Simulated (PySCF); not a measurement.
Isomers of C6H8O4, mass 144.042 u with the commonest isotopes. Level of theory: PBE0/pcSseg-1 in PySCF (dipole) on a GFN2-xTB geometry, gas phase. One conformer each, none proved a minimum here; rigid rotors.

Question: Order these by rotational constant C, smallest first.
A. `[CH2:1]=[C:2]([CH3:3])[O:4][C:5](=[O:6])[CH2:7][O:8][CH:9]=[O:10]` with C1–C2–O4–C5 32°, C2–O4–C5–O6 -1°, O4–C5–C7–O8 13°, C5–C7–O8–C9 -81°, C7–O8–C9–O10 -3°
B. `[O:1]=[C:2]1[CH2:3][CH2:4][CH2:5][C@H:6]([C:7](=[O:8])[OH:9])[O:10]1` with C5–C6–C7–O8 -111°, C6–C7–O9–H 179°, O1–C2–C3–C4 131°, C2–C3–C4–C5 60°, C3–C4–C5–C6 -23°, C4–C5–C6–C7 94°
C. `[CH3:1][CH2:2][C@@H:3]1[CH2:4][O:5][C:6](=[O:7])[C:8](=[O:9])[O:10]1` with C1–C2–C3–C4 -68°, C2–C3–C4–O5 -59°, C3–C4–O5–C6 -39°, C4–O5–C6–O7 175°, O5–C6–C8–O9 -150°

Answer: A (755.4 MHz), C (920.4 MHz), B (959.8 MHz).

Question: Order these by rotational constant B, smallest first.
A. `[CH3:1][CH2:2][C@@H:3]1[CH2:4][O:5][C:6](=[O:7])[C:8](=[O:9])[O:10]1` with C1–C2–C3–C4 -68°, C2–C3–C4–O5 -59°, C3–C4–O5–C6 -39°, C4–O5–C6–O7 175°, O5–C6–C8–O9 -150°
B. `[CH2:1]=[C:2]([CH3:3])[O:4][C:5](=[O:6])[CH2:7][O:8][CH:9]=[O:10]` with C1–C2–O4–C5 32°, C2–O4–C5–O6 -1°, O4–C5–C7–O8 13°, C5–C7–O8–C9 -81°, C7–O8–C9–O10 -3°
C. `[O:1]=[C:2]1[CH2:3][CH2:4][CH2:5][C@H:6]([C:7](=[O:8])[OH:9])[O:10]1` with C5–C6–C7–O8 -111°, C6–C7–O9–H 179°, O1–C2–C3–C4 131°, C2–C3–C4–C5 60°, C3–C4–C5–C6 -23°, C4–C5–C6–C7 94°

Answer: B (1018 MHz), A (1083 MHz), C (1173 MHz).

Question: Order these by radius of gyration √(Σ m r²/M), largest first.
A. `[CH3:1][CH2:2][C@@H:3]1[CH2:4][O:5][C:6](=[O:7])[C:8](=[O:9])[O:10]1` with C1–C2–C3–C4 -68°, C2–C3–C4–O5 -59°, C3–C4–O5–C6 -39°, C4–O5–C6–O7 175°, O5–C6–C8–O9 -150°
B. `[CH2:1]=[C:2]([CH3:3])[O:4][C:5](=[O:6])[CH2:7][O:8][CH:9]=[O:10]` with C1–C2–O4–C5 32°, C2–O4–C5–O6 -1°, O4–C5–C7–O8 13°, C5–C7–O8–C9 -81°, C7–O8–C9–O10 -3°
C. `[O:1]=[C:2]1[CH2:3][CH2:4][CH2:5][C@H:6]([C:7](=[O:8])[OH:9])[O:10]1` with C5–C6–C7–O8 -111°, C6–C7–O9–H 179°, O1–C2–C3–C4 131°, C2–C3–C4–C5 60°, C3–C4–C5–C6 -23°, C4–C5–C6–C7 94°

Answer: B (2.215 Å), A (2.078 Å), C (2.033 Å).

| SMILES | point group | Ia (u·Å²) | Ib (u·Å²) | Ic (u·Å²) | κ | μa (D) | μb (D) | μc (D) |
| --- | --- | --- | --- | --- | --- | --- | --- | --- |
| C=C(C)OC(=O)COC=O | C1 | 248.51 | 496.31 | 669.03 | -0.59 | 0.11 | 0.96 | 1.87 |
| O=C1CCC[C@H](C(=O)O)O1 | C1 | 233.22 | 430.86 | 526.57 | -0.65 | 4.11 | 4.19 | 0.79 |
| CC[C@@H]1COC(=O)C(=O)O1 | C1 | 227.59 | 466.78 | 549.08 | -0.75 | 6.13 | 0.39 | 2.19 |

Run times: 3 timed runs behind this (PBE0/pcSseg-1 NMR shielding; inputs of 18 atoms) took 35 to 45 s of wall time each, on one thread of Arm Neoverse V1 (where recorded). Some hosts were shared with other jobs, which can slow a run.
